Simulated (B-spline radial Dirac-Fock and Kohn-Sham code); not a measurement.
## Dipole and non-dipole photoemission parameters of Bk 4s

System: the Bk atom, [Rn] 5f9 7s2; threshold 1748.0 eV (tabulated edge). Method: Dirac-Hartree-Slater photoionisation with a Latter tail; cross sections with all multipoles, angular parameters from the dipole term and its interference with E2. Computed with a radial atomic solver.

For linearly polarised light dσ/dΩ = σ/(4π) [1 + β P₂(cos θ) + (δ + γ cos²θ) sin θ cos φ], with θ from the polarisation vector and φ the angle between the beam and the projection of the electron momentum on the plane normal to the polarisation.

| hν (eV) | σ (kb) | β | γ |
| --- | --- | --- | --- |
| 1960 | 19.5 | 1.307 | 1.065 |
| 2984.4 | 11.8 | 1.540 | 0.995 |
| 3020 | 11.6 | 1.544 | 0.990 |
| 3690 | 8.85 | 1.611 | 0.887 |
| 3980 | 7.93 | 1.631 | 0.839 |
| 4000 | 7.87 | 1.632 | 0.835 |
| 4460 | 6.68 | 1.657 | 0.757 |
| 5200 | 5.26 | 1.685 | 0.635 |
| 6000 | 4.20 | 1.708 | 0.515 |
| 11200 | ? | ? | ? |
| 12000 | 1.28 | 1.786 | -0.050 |
| 12100 | 1.26 | 1.786 | -0.055 |
| 13400 | 1.05 | 1.794 | -0.114 |

Q: Give the values at 11200 eV.

A: σ = 1.45 kb, β = 1.781, γ = -0.004.
